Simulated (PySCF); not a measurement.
Caution: the restricted solution is unstable towards spin-unrestricted or complex orbitals, so a lower solution exists.

Cartesian coordinates (Å):
```xyz
6

B      0.2830     0.0109     0.0219
C      1.6254     0.0557     0.1277
C     -1.1417    -0.0389    -0.0904
H      2.6891     0.0914     0.2140
H     -1.6518    -0.2193    -1.0308
H     -1.8040     0.1002     0.7576
```
Charge 0, spin multiplicity 1.

### Question
Estimate the HOMO–LUMO gap, dipole moment, LUMO, HOMO and total energy that B3LYP-D3(BJ)/def2-TZVP (PySCF) returns for this input.

### Answer

* **HOMO–LUMO gap**: 2.54 eV
* **dipole moment**: 0.86 D
* **LUMO**: -3.93 eV
* **HOMO**: -6.46 eV
* **total energy**: -2796.35 eV
